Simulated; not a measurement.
Values are calculated unless marked as measured or tabulated.
The antimony ion Sb28+, configuration [Ar] 3d5.

Code: a radial shooting solver on a logarithmic mesh with Libxc functionals. Model: Dirac Kohn-Sham, RPBE, spin-unpolarised, spherical densities, finite nucleus; open shells fill j = l - 1/2 first; Fermi nuclear charge, rms radius 4.6802 fm.

Energy parts (eV):
| part | energy |
|---|---|
| total | -163045.808 |
| kinetic | 172766.150 |
| electron-nucleus | -367565.351 |
| Hartree | 35309.253 |
| exchange-correlation | -3555.860 |

Orbitals (lengths in bohr, moments of r in powers of bohr):
| orbital | occ. | eigenvalue (eV) | <r^4> | small-component weight |
|---|---|---|---|---|
| 1s1/2 | 2 | -31476.54 | 3.124e-06 | 3.52e-02 |
| 2s1/2 | 2 | -5775.489 | 0.0005240 | 7.54e-03 |
| 2p1/2 | 2 | -5485.945 | 0.0003357 | 7.54e-03 |
| 2p3/2 | 4 | -5231.981 | 0.0003959 | 7.20e-03 |
| 3s1/2 | 2 | -1928.707 | 0.01849 | 2.48e-03 |
| 3p1/2 | 2 | -1815.192 | 0.01694 | 2.42e-03 |
| 3p3/2 | 4 | -1761.141 | 0.01897 | 2.34e-03 |
| 3d3/2 | 4 | -1573.976 | 0.01345 | 2.22e-03 |
| 3d5/2 | 1 | -1561.967 | 0.01392 | 2.20e-03 |
| 4s1/2 | 0 | -937.7917 | 0.2602 | 1.09e-03 |
| 4p1/2 | 0 | -891.4448 | 0.2661 | 1.06e-03 |
| 4p3/2 | 0 | -873.6233 | 0.2879 | 1.03e-03 |
| 4d3/2 | 0 | -800.5246 | 0.2800 | 9.68e-04 |
| 4d5/2 | 0 | -796.5470 | 0.2861 | 9.61e-04 |
| 4f5/2 | 0 | -723.1917 | 0.2100 | 8.31e-04 |
| 4f7/2 | 0 | -722.1078 | 0.2117 | 8.29e-04 |

The highest occupied level is 3d5/2 at -1562.0 eV. The electron density at the nucleus is 2.089e+05 e/bohr^3. The density falls to 0.001 e/bohr^3 at r = 0.94 bohr.

The calculation behind this took 0.08 s of wall time on one thread (processor not recorded).
